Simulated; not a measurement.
`BCC(F)S` + H₂Te → `FC(S)[TeH]` + `BC`  (substitution at a C–C bond)

Gas-phase electronic energies from the program, PBE0-D4/def2-TZVP geometries. CCSD(T)/CBS adds triple-zeta CCSD(T) − MP2 to the extrapolated MP2 energy (def2 sets, frozen cores). This one scheme is used for every species. DFT in def2-TZVPP. B3LYP here is the variant with VWN-RPA as its local correlation; programs differ in this. Elements past krypton have def2 core potentials. For Te outer-core shells are correlated without core-valence functions, which leaves a few kJ/mol of doubt a bond. Each species was taken in one conformer, which may not be the lowest. Close contacts that the SMILES don't draw, and that count in the energies: S···B 2.15 Å in `BCC(F)S`.

| level | ΔE (kcal/mol) | difference from CCSD(T)/CBS |
| --- | --- | --- |
| PBE-D4 | 9.8 | 4.0 |
| r2SCAN-D4 | 8.8 | 3.0 |
| PBE0-D4 | 9.9 | 4.1 |
| B3LYP-D4 | 4.4 | -1.4 |
| ωB97X-V | 7.4 | 1.6 |
| ωB97M-V | 7.8 | 2.0 |
| B2PLYP | 5.0 | -0.8 |
| PBE | 9.4 | 3.6 |
| r2SCAN | 8.6 | 2.8 |
| PBE0 | 9.6 | 3.8 |
| B3LYP | 3.9 | -1.9 |
| HF/def2-TZVPP | -0.5 | -6.3 |
| MP2/def2-TZVPP | 7.8 | 2.0 |
| SCS-MP2/def2-TZVPP | 5.8 | 0.0 |
| CCSD/def2-TZVPP | 6.8 | 1.0 |
| CCSD(T)/def2-TZVPP | 7.9 | 2.1 |
| HF/def2-QZVPP | -0.8 | -6.6 |
| MP2/def2-QZVPP | 6.4 | 0.6 |
| SCS-MP2/def2-QZVPP | 4.6 | -1.2 |
| HF/CBS(def2) | -0.9 | -6.7 |
| MP2/CBS(def2) | 5.6 | -0.2 |
| CCSD/CBS(def2) | 4.6 | -1.2 |
| CCSD(T)/CBS | 5.8 | 0 |

Largest T1 diagnostic among the species: 0.012.

In def2-TZVPP, CCSD(T) changes the Hartree–Fock value by +8.4 kcal/mol (the triples alone add +1.2 kcal/mol) and MP2 changes it by +8.2 kcal/mol.

CCSD(T)/CBS has its own doubt, a few kJ/mol and more with outer-core shells, so smaller differences from it don't rank the levels.

Wall times of runs on species here (3 to 11 atoms): PBE-D4/def2-TZVPP single point (4 runs), 0.3 to 3.2 s each; r2SCAN-D4/def2-TZVPP single point (4 runs), 0.6 to 7 s each; wB97M-V/def2-TZVPP single point (4 runs), 0.95 to 16 s each; CCSD(T)/def2-TZVPP single point (4 runs), 0.75 s to 2.6 min each. They ran on 2 to 4 threads of Arm Neoverse V1 (where recorded). Some hosts were shared, and the program was a development build.
